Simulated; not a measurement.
Problem. These are the eigenvalues of the occupied orbitals of an atom or ion with whole-number occupations (hartree). Calculated with a radial shooting solver on a logarithmic mesh with Libxc functionals: scalar-relativistic Kohn-Sham, r2SCAN, spin-polarised, spherical densities, finite nucleus; meta-GGA in the generalised Kohn-Sham scheme; Fermi nuclear charge, rms radius of each element as measured or else 0.836 A^(1/3) + 0.57 fm.

orbital  eigenvalue
1s up     -5418.645
1s down   -5418.620
2s up     -1084.837
2s down   -1084.831
2p up     -875.6930
2p down   -875.6786
3s up     -311.1073
3s down   -311.0980
3p up     -254.0379
3p down   -254.0272
3d up     -211.5547
3d down   -211.5427
4s up     -110.9479
4s down   -110.9264
4p up     -92.14736
4p down   -92.12801
4d up     -75.74497
4d down   -75.72262
4f up     -59.46158
4f down   -59.43768
5s up     -51.76729
5s down   -51.63698
5p up     -44.89640
5p down   -44.76002

Which element is it, and in what charge state? The configuration may be excited. Open shells, if any, are filled with parallel spins first.

Solution. Z = 101, mendelevium, charge +34: Md34+ in [Kr] 4d10 4f14 5s2 5p5. The list shows which subshells hold electrons but not how many an open one holds; the 1s level, -5418.6 hartree, gives Z - s = 104.1 by -(Z - s)^2/2, which with screening and relativity narrows Z to a few neighbours, and the depths of the outer levels then fix element, charge and occupations together.

Run time: the run behind this took 0.33 s of wall time on one thread (processor not recorded).
